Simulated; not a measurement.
Values are calculated unless marked as measured or tabulated.
Species: Rf4+. Configuration: [Rn] 5f14.

Code: a radial shooting solver on a logarithmic mesh with Libxc functionals. Model: non-relativistic Kohn-Sham, r2SCAN, spin-polarised, spherical densities, point nucleus; meta-GGA in the generalised Kohn-Sham scheme; relativity is left out, which matters for an element this heavy.

Energy parts (eV):
| part | energy |
|---|---|
| total | -934426.79 |
| kinetic | 934263.13 |
| electron-nucleus | -2213680.95 |
| Hartree | 359486.95 |
| exchange-correlation | -14495.92 |

Orbitals (lengths in bohr, moments of r in powers of bohr; r(max) is where P^2 peaks):
| orbital | occ. | eigenvalue (eV) | r(max) | <r> | <r^4> |
|---|---|---|---|---|---|
| 1s | 2 | -129736.2 | 0.009651 | 0.01453 | 2.001e-07 |
| 2s | 2 | -23131.33 | 0.05202 | 0.06052 | 0.00003068 |
| 2p | 6 | -22466.01 | 0.04022 | 0.05097 | 0.00001889 |
| 3s | 2 | -6104.188 | 0.1395 | 0.1492 | 0.0009490 |
| 3p | 6 | -5770.486 | 0.1304 | 0.1411 | 0.0008134 |
| 3d | 10 | -5147.502 | 0.1012 | 0.1217 | 0.0005062 |
| 4s | 2 | -1671.830 | 0.2992 | 0.3111 | 0.01666 |
| 4p | 6 | -1510.311 | 0.2950 | 0.3088 | 0.01671 |
| 4d | 10 | -1207.861 | 0.2813 | 0.3013 | 0.01632 |
| 4f | 14 | -784.9013 | 0.2335 | 0.2814 | 0.01412 |
| 5s | 2 | -404.4725 | 0.5970 | 0.6238 | 0.2619 |
| 5p | 6 | -336.6703 | 0.6094 | 0.6433 | 0.3040 |
| 5d | 10 | -215.2986 | 0.6379 | 0.6938 | 0.4421 |
| 5f | 14 | -67.8628 | 0.7144 | 0.8751 | 1.490 |
| 6s | 2 | -87.0406 | 1.268 | 1.385 | 6.445 |
| 6p | 6 | -67.1756 | 1.370 | 1.520 | 9.578 |

The highest occupied level is 6p at -67.176 eV. The electron density at the nucleus is 8.151e+05 e/bohr^3.

Timing: the run behind this took 0.48 s of wall time on one thread (processor not recorded).
